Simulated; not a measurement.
Consider the formal hydrolysis of a Ti–C bond: `[CH3][Ti]([CH3])([Cl])[Cl]` + H₂O → `[CH3][Ti]([OH])([Cl])[Cl]` + CH₄.

Computed with an electronic-structure code on PBE0-D4/def2-TZVP structures; ΔE is electronic, products minus reactants. CCSD(T)/CBS is the MP2 limit (def2-TZVPP, def2-QZVPP) plus CCSD(T) − MP2 in def2-TZVPP, frozen cores. This one scheme is used for every species. DFT in def2-TZVPP. B3LYP here is the variant with VWN-RPA as its local correlation; programs differ in this. HSE06 is defined as in plane-wave codes. For Ti outer-core shells are correlated without core-valence functions, which leaves a few kJ/mol of doubt a bond. Scalar relativity is left out up to krypton. Each species was taken in one conformer, which may not be the lowest.

| level | ΔE (kJ/mol) | difference from CCSD(T)/CBS |
| --- | --- | --- |
| LDA (SPW92) | -180.9 | -14.5 |
| revPBE-D4 | -172.5 | -6.1 |
| BLYP-D4 | -180.5 | -14.1 |
| r2SCAN-D4 | -178.3 | -11.9 |
| B97M-V | -178.0 | -11.6 |
| PBE0-D4 | -169.4 | -3.0 |
| B3LYP-D4 | -176.4 | -10.0 |
| r2SCANh-D4 | -175.8 | -9.4 |
| r2SCAN0-D4 | -172.5 | -6.1 |
| HSE06-D4 | -169.0 | -2.6 |
| BHLYP-D4 | -173.9 | -7.5 |
| CAM-B3LYP-D4 | -180.4 | -14.0 |
| ωB97X-V | -175.7 | -9.3 |
| ωB97M-V | -170.7 | -4.3 |
| B2PLYP | -180.6 | -14.2 |
| PBE-QIDH | -172.4 | -6.0 |
| PBE | -177.2 | -10.8 |
| revPBE | -175.7 | -9.3 |
| BLYP | -184.7 | -18.3 |
| r2SCAN | -179.2 | -12.8 |
| PBE0 | -171.6 | -5.2 |
| B3LYP | -180.1 | -13.7 |
| r2SCANh | -176.7 | -10.3 |
| r2SCAN0 | -173.5 | -7.1 |
| HSE06 | -171.2 | -4.8 |
| LC-ωPBE | -177.5 | -11.1 |
| RPA@PBE/def2-TZVPP | -170.3 | -3.9 |
| MP2/def2-SVP | -202.4 | -36.0 |
| CCSD/def2-SVP | -192.5 | -26.1 |
| CCSD(T)/def2-SVP | -198.4 | -32.0 |
| HF/def2-TZVPP | -178.6 | -12.2 |
| MP2/def2-TZVPP | -171.1 | -4.7 |
| SCS-MP2/def2-TZVPP | -170.8 | -4.4 |
| CCSD/def2-TZVPP | -168.9 | -2.5 |
| CCSD(T)/def2-TZVPP | -172.6 | -6.2 |
| HF/def2-QZVPP | -177.4 | -11.0 |
| MP2/def2-QZVPP | -167.1 | -0.7 |
| SCS-MP2/def2-QZVPP | -167.1 | -0.7 |
| HF/CBS(def2) | -177.2 | -10.8 |
| MP2/CBS(def2) | -164.9 | 1.5 |
| CCSD(T)/CBS | -166.4 | 0 |

Largest T1 diagnostic among the species: 0.022, so the coupled-cluster value is less sure than usual.

Leaving LDA and LC-ωPBE aside and taking each functional with its dispersion term where it has one, the values spread over 11.6 kJ/mol, from B2PLYP to HSE06-D4. LDA lies −3.7 kJ/mol from PBE without D4. From PBE to PBE0 (25 % exact exchange), in def2-TZVPP and without D4, ΔE moves by +5.6 kJ/mol. The D4 term adds +3.7 kJ/mol with B3LYP and +2.3 kJ/mol with PBE0; it sums over pairs of atoms, weighted by their polarisabilities, and B3LYP, whose exchange is more repulsive, gets the larger term.

CCSD(T)/CBS has its own doubt, a few kJ/mol and more with outer-core shells, so smaller differences from it don't rank the levels.

Wall times of runs on species here (3 to 11 atoms): BLYP-D4/def2-TZVPP single point (4 runs), 0.2 to 2.2 s each on 2 to 4 threads; BHLYP-D4/def2-TZVPP single point (4 runs), 0.25 to 3.4 s each on 2 to 4 threads; B3LYP-D4/def2-TZVPP single point (4 runs), 0.25 to 5.5 s each on 2 to 4 threads; CCSD(T)/def2-QZVPP single point (2 runs), 1.4 to 4.8 s each on 2 threads; wB97M-V/def2-TZVPP single point (4 runs), 0.55 to 11 s each on 2 to 4 threads; CCSD(T)/def2-TZVPP single point (4 runs), 0.3 s to 3.8 min each on 2 to 4 threads. They ran on Intel Xeon 6975P-C or Intel Xeon Platinum 8488C (where recorded). Some hosts were shared, and the program was a development build.
